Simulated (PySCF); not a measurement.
tin monoxide (OSn), singlet, geometry from GFN2-xTB (such geometries of metal compounds can be far from the true shape) (all electrons, no relativity); WB97X/STO-3G run with PySCF.

Starting point, a job that works:

PySCF was given this input:
```python
from pyscf import gto, scf, dft

mol = gto.M(
    atom='''
Sn   -0.000000   -0.000000   -0.248793
O     0.000000    0.000000    1.554957
''',
    basis='sto-3g',
    charge=0,
    spin=0,
    verbose=4,
)

mf = dft.RKS(mol)
mf.xc = 'wb97x'
mf.kernel()
mf.analyze()
```

It converges to -6039.58819 Eh.

Edit:
```diff
     charge=0,
-    spin=0,
+    spin=1,
 )
```

**Question.** Predict the outcome of the edited job.

**Answer.** spin was given the multiplicity 2S+1, but PySCF reads 2S. The program stops before any SCF cycle: `RuntimeError: Electron number 58 and spin 1 are not consistent`.

Edit:
```diff
 mf.xc = 'wb97x'
+mf.disp = 'd3-bj'
 mf.kernel()
```

**Question.** What does the program do after this edit?

**Answer.** The dispersion key is misspelt. The program stops before any SCF cycle: `ValueError: Unknown dispersion version d3-bj.`.

Edit:
```diff
 ''',
-    basis='sto-3g',
+    basis='sto-33g',
     charge=0,
```

**Question.** What happens when this is run?

**Answer.** The basis name is misspelt as sto-33g. The program stops before any SCF cycle: `pyscf.lib.exceptions.BasisNotFoundError: sto-33g`.

Edit:
```diff
     atom='''
-Sn   -0.000000   -0.000000   -0.248793
-O     0.000000    0.000000    1.554957
+Sn   -0.00000000   -0.00000000   -0.24879316
+O     0.00000000    0.00000000
 ''',
```

**Question.** What happens when this is run?

**Answer.** The z coordinate of atom 2 was lost. The program stops before any SCF cycle: `ValueError: Coordinates error in O     0.00000000    0.00000000`.
